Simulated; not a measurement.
CH9FOSi, closed shell: a trajectory.

Input (in.yaml):

```yaml
crystal:
  periodic: [false, false, false]
  atoms:
    - {symbol: Si, position_ang: [-0.759792, -0.819864, 0.900601]}
    - {symbol: H, position_ang: [0.376161, -0.113783, 1.578645]}
    - {symbol: H, position_ang: [-0.152051, -1.864803, 0.031380]}
    - {symbol: H, position_ang: [-1.530070, -1.497699, 1.976729]}
    - {symbol: C, position_ang: [-1.791273, 0.382463, -0.075406]}
    - {symbol: H, position_ang: [1.546074, 0.927495, -1.388331]}
    - {symbol: F, position_ang: [0.893655, 1.236804, -2.002396]}
    - {symbol: H, position_ang: [1.964719, 0.091765, 0.529374]}
    - {symbol: O, position_ang: [2.518435, 0.301202, -0.233642]}
    - {symbol: H, position_ang: [-2.625470, -0.134199, -0.555654]}
    - {symbol: H, position_ang: [-2.199780, 1.159351, 0.574525]}
    - {symbol: H, position_ang: [-1.182467, 0.854971, -0.849749]}
    - {symbol: H, position_ang: [2.941759, -0.523702, -0.486075]}
basis:
  gaussian: {orbitals: def2-SVP}
hamiltonian: {xc: pbe0, dispersion: d4}
md: {n_steps: 30, timestep: 4, temperature: 700, ensemble: nvt_nose_hoover, seed: 751, initial_velocities: maxwell_boltzmann}
```

Run by:

```bash
dft run in.yaml --threads 8 --pin off --events-out ev --progress --plain --max-ram 19148MiB
```

What the program printed:

```
Functional definition: PBE0
  name "PBE0"
  cite "Adamo & Barone, J. Chem. Phys. 110, 6158 (1999) doi:10.1063/1.478522"
  cite "Perdew, Burke & Ernzerhof, Phys. Rev. Lett. 77, 3865 (1996) doi:10.1103/PhysRevLett.77.3865"
  parent pbe
  parameter a = 0.25
  parameter kappa = 0.804
  parameter beta = 0.06672455060314922
  exchange = (1 - a)*pbe_x(kappa = kappa, mu = beta*pi^2/3) + a*exact_x
  correlation = pbe_c(beta = beta)
1115 factors; integrals over basis functions are off by at most 3.5e-4 eV
mean field evaluation 1: about -13801.7716 eV, gradient 6.1e1 eV
mean field evaluation 2: about -13798.5023 eV, gradient 7.3e1 eV
mean field evaluation 4: about -13808.9177 eV, gradient 2.4e0 eV
mean field evaluation 8: about -13808.9391 eV, gradient 1.9e-2 eV
mean field -13808.93911318 eV, -507.4691523742 hartree, gradient 9.7e-6 eV, S^2 0.000000; 0 other end points of the search recorded, 0 dependent functions left out
the calculation of the forces begins
reference -13808.93914012 eV, -507.4691533643 hartree; 23, 23 occupied and 82, 82 virtual orbitals, 1115 factors
md step     0: t =     0.00 fs  T =   700.0 K  F+E_penalty+E_count = -13809.08409528 eV  E_kin = 0.995302 eV  conserved = -13808.08879328 eV  (25 SCF iters)
md step     1: t =     4.00 fs  T =   852.3 K  F+E_penalty+E_count = -13807.11308610 eV  E_kin = 1.211782 eV  conserved = -13805.90119872 eV  (33 SCF iters, 9 dispersion substeps)
md step     2: t =     8.00 fs  T = 126977.3 K  F+E_penalty+E_count = -13785.36737766 eV  E_kin = 180.544012 eV  conserved = -13590.37063376 eV  (33 SCF iters, 9 dispersion substeps)
md step     3: t =    12.00 fs  T = 358154.7 K  F+E_penalty+E_count = -13780.57486492 eV  E_kin = 509.245813 eV  conserved = -12989.32192033 eV  (166 SCF iters, 89 dispersion substeps)
md step     4: t =    16.00 fs  T = 181492.5 K  F+E_penalty+E_count = -13778.56934407 eV  E_kin = 258.056895 eV  conserved = -12968.21088340 eV  (233 SCF iters, 125 dispersion substeps)
md step     5: t =    20.00 fs  T = 226700.6 K  F+E_penalty+E_count = -13759.02843501 eV  E_kin = 322.336498 eV  conserved = -12625.89243954 eV  (302 SCF iters, 125 dispersion substeps)
md step     6: t =    24.00 fs  T = 365618.9 K  F+E_penalty+E_count = -13767.69845056 eV  E_kin = 519.858877 eV  conserved = -11924.88277584 eV  (295 SCF iters, 125 dispersion substeps)
md step     7: t =    28.00 fs  T = 130127.4 K  F+E_penalty+E_count = -13765.47751501 eV  E_kin = 185.022950 eV  conserved = -11917.07293574 eV  (180 SCF iters, 157 dispersion substeps)
md step     8: t =    32.00 fs  T = 56067.1 K  F+E_penalty+E_count = -13765.33116765 eV  E_kin = 79.719552 eV  conserved = -11917.15921198 eV  (234 SCF iters, 157 dispersion substeps)
the trajectory goes on in another electronic state from step 9 on, where its energy jumps by +0.000 meV, which the conserved energy leaves out
md step     9: t =    36.00 fs  T = 28135.8 K  F+E_penalty+E_count = -13765.54446607 eV  E_kin = 40.005143 eV  conserved = -11917.21163912 eV  (412 SCF iters, 157 dispersion substeps)
md step    10: t =    40.00 fs  T = 15959.4 K  F+E_penalty+E_count = -13766.23793786 eV  E_kin = 22.692070 eV  conserved = -11917.25818676 eV  (138 SCF iters, 157 dispersion substeps)
md step    11: t =    44.00 fs  T = 10125.9 K  F+E_penalty+E_count = -13767.29567199 eV  E_kin = 14.397567 eV  conserved = -11917.25816737 eV  (134 SCF iters, 157 dispersion substeps)
md step    12: t =    48.00 fs  T =  7191.1 K  F+E_penalty+E_count = -13768.79983001 eV  E_kin = 10.224695 eV  conserved = -11917.35862706 eV  (126 SCF iters, 157 dispersion substeps)
the trajectory goes on in another electronic state from step 13 on, where its energy jumps by +0.000 meV, which the conserved energy leaves out
md step    13: t =    52.00 fs  T =  4944.3 K  F+E_penalty+E_count = -13769.47963733 eV  E_kin = 7.030107 eV  conserved = -11917.68615892 eV  (255 SCF iters, 157 dispersion substeps)
md step    14: t =    56.00 fs  T =  3200.8 K  F+E_penalty+E_count = -13768.35863520 eV  E_kin = 4.551056 eV  conserved = -11916.86619328 eV  (127 SCF iters, 157 dispersion substeps)
md step    15: t =    60.00 fs  T =  3275.6 K  F+E_penalty+E_count = -13770.15310246 eV  E_kin = 4.657455 eV  conserved = -11916.93006802 eV  (119 SCF iters, 157 dispersion substeps)
md step    16: t =    64.00 fs  T =  2875.1 K  F+E_penalty+E_count = -13770.76793836 eV  E_kin = 4.088029 eV  conserved = -11916.67589192 eV  (152 SCF iters, 157 dispersion substeps)
md step    17: t =    68.00 fs  T =  4903.5 K  F+E_penalty+E_count = -13774.62708186 eV  E_kin = 6.972138 eV  conserved = -11915.88264399 eV  (88 SCF iters, 157 dispersion substeps)
md step    18: t =    72.00 fs  T =  6553.2 K  F+E_penalty+E_count = -13779.01654588 eV  E_kin = 9.317725 eV  conserved = -11915.38454809 eV  (84 SCF iters, 157 dispersion substeps)
the trajectory goes on in another electronic state from step 19 on, where its energy jumps by +0.000 meV, which the conserved energy leaves out
md step    19: t =    76.00 fs  T =  5554.1 K  F+E_penalty+E_count = -13776.87785455 eV  E_kin = 7.897117 eV  conserved = -11912.01776543 eV  (271 SCF iters, 157 dispersion substeps)
md step    20: t =    80.00 fs  T =  2461.0 K  F+E_penalty+E_count = -13771.46032327 eV  E_kin = 3.499265 eV  conserved = -11909.30179790 eV  (112 SCF iters, 157 dispersion substeps)
md step    21: t =    84.00 fs  T = 12855.2 K  F+E_penalty+E_count = -13772.62779880 eV  E_kin = 18.278225 eV  conserved = -11892.23407093 eV  (102 SCF iters, 157 dispersion substeps)
md step    22: t =    88.00 fs  T =  7650.8 K  F+E_penalty+E_count = -13769.35959438 eV  E_kin = 10.878328 eV  conserved = -11891.76572686 eV  (151 SCF iters, 157 dispersion substeps)
md step    23: t =    92.00 fs  T =  5327.1 K  F+E_penalty+E_count = -13769.12268148 eV  E_kin = 7.574425 eV  conserved = -11891.85857923 eV  (129 SCF iters, 157 dispersion substeps)
md step    24: t =    96.00 fs  T =  3255.9 K  F+E_penalty+E_count = -13768.11130359 eV  E_kin = 4.629380 eV  conserved = -11891.87619125 eV  (242 SCF iters, 157 dispersion substeps)
md step    25: t =   100.00 fs  T =  2040.9 K  F+E_penalty+E_count = -13767.48979696 eV  E_kin = 2.901884 eV  conserved = -11891.84832886 eV  (213 SCF iters, 157 dispersion substeps)
md step    26: t =   104.00 fs  T =  1901.1 K  F+E_penalty+E_count = -13767.95837506 eV  E_kin = 2.703064 eV  conserved = -11891.70478782 eV  (299 SCF iters, 157 dispersion substeps)
md step    27: t =   108.00 fs  T =  3383.9 K  F+E_penalty+E_count = -13771.06974823 eV  E_kin = 4.811365 eV  conserved = -11891.64703146 eV  (123 SCF iters, 157 dispersion substeps)
md step    28: t =   112.00 fs  T =  5045.8 K  F+E_penalty+E_count = -13777.72831161 eV  E_kin = 7.174485 eV  conserved = -11894.28352593 eV  (386 SCF iters, 157 dispersion substeps)
the trajectory goes on in another electronic state from step 29 on, where its energy jumps by -0.001 meV, which the conserved energy leaves out
md step    29: t =   116.00 fs  T =  2366.9 K  F+E_penalty+E_count = -13775.39759179 eV  E_kin = 3.365397 eV  conserved = -11894.35412262 eV  (618 SCF iters, 157 dispersion substeps)
md step    30: t =   120.00 fs  T =  1172.6 K  F+E_penalty+E_count = -13774.24598706 eV  E_kin = 1.667248 eV  conserved = -11894.24604956 eV  (745 SCF iters, 157 dispersion substeps)
Total energy: -13774.24608193 eV, -506.1942069915 hartree
Atom 0 at    -0.496264    -0.608815     0.760496 Å, force     3.100531    -1.233212    -0.592110 eV/Å
Atom 1 at     0.853110    -0.755788     1.533974 Å, force    -0.997501    -0.018028     0.250004 eV/Å
Atom 2 at    -0.493276    -1.909426     0.004124 Å, force    -0.416703    -0.212224     0.275456 eV/Å
Atom 3 at    -1.690334    -0.494780     1.670714 Å, force     0.008487     0.533835    -0.361676 eV/Å
Atom 4 at     1.009138    -0.085334    -0.736750 Å, force    -2.698665     1.625749     0.575995 eV/Å
Atom 5 at    11.659278     0.436074     4.838882 Å, force    -0.000240    -0.001587    -0.000876 eV/Å
Atom 6 at     0.678930     1.015545    -1.328945 Å, force     1.045327    -0.645301    -0.160594 eV/Å
Atom 7 at   -22.354491    -7.564535    23.790511 Å, force    -0.000865    -0.000042    -0.000903 eV/Å
Atom 8 at     4.032884     2.975709    -1.475407 Å, force    -0.044903    -0.047039     0.013318 eV/Å
Atom 9 at   -48.564831    -8.900893    -3.585998 Å, force     0.000865     0.000043     0.000902 eV/Å
Atom 10 at    -4.309115     3.773983     1.467062 Å, force    -1.031543    -2.729811    -3.449292 eV/Å
Atom 11 at    -4.643661     2.891959     0.351588 Å, force     1.034998     2.726026     3.448926 eV/Å
Atom 12 at     7.980631   -27.162988    -9.859663 Å, force     0.000211     0.001591     0.000850 eV/Å
Dipole moment:    -0.590420    -0.002294     0.154554 e Å

[the SCF lines of later steps are left out]
```

Hardware: 8 CPU threads of an Arm Neoverse N1, shared host. Wall time about 92 s.


The run ended normally. The timestep is far too long for bond vibrations, so the integration is inaccurate or blows up, and the trajectory means little.